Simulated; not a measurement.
This geometry of C2H7B + H2S (13 atoms, charge 0, multiplicity 1) is a first-order saddle point.

Level of theory: RKS B3LYP-D4/6-31G*.

```xyz
13
Properties=species:S:1:pos:R:3
B -0.033 0.269 0.058
H -0.101 -0.346 1.199
C 1.396 0.009 -0.581
H 1.479 -1.036 -0.909
H 1.544 0.639 -1.467
H 2.233 0.199 0.102
C -1.407 0.049 -0.710
H -1.515 -1.006 -0.995
H -2.295 0.318 -0.126
H -1.430 0.640 -1.633
S -0.129 2.243 0.864
H 1.185 2.377 1.149
H -0.135 0.711 1.409
```

(1) Which two structures does it join? (They come from a converged band through this point; their orientation in space is the band's.)

(2) How far does it lie above each of them?

Answers

(1) Bonds broken: B1–H2, S11–H13. Bonds formed: B1–S11, H2–H13. C2H7B + H2S becomes C2H7BS + H2.

Image 0:

```xyz
13
Properties=species:S:1:pos:R:3
B 0.049 -0.117 0.016
H 0.071 -0.583 1.127
C 1.404 -0.096 -0.805
H 1.543 -1.109 -1.219
H 1.396 0.588 -1.663
H 2.299 0.107 -0.203
C -1.347 -0.050 -0.732
H -1.548 -1.061 -1.124
H -2.198 0.195 -0.085
H -1.359 0.625 -1.596
S 0.118 2.307 0.943
H 1.159 2.126 1.782
H -0.795 2.134 1.920
```

Image 6:

```xyz
13
Properties=species:S:1:pos:R:3
B 0.001 0.869 -0.431
H -0.143 -1.080 2.602
C 1.365 0.153 -0.756
H 1.269 -0.938 -0.680
H 1.624 0.359 -1.807
H 2.216 0.468 -0.143
C -1.371 0.300 -0.959
H -1.590 -0.638 -0.428
H -2.233 0.962 -0.826
H -1.301 0.033 -2.022
S -0.083 2.392 0.552
H 1.228 2.546 0.844
H -0.192 -0.362 2.415
```

(2) 0.74 eV above the first and 1.45 eV above the second. This is the barrier of this one path; another mechanism may lie lower. The orbitals stay closed-shell, which can raise the energy where a bond breaks towards radicals; this wasn't checked here.

The run took 6.2 min on 2 threads of AMD EPYC 7571, with other jobs on the host, peak memory 0.2 GiB.
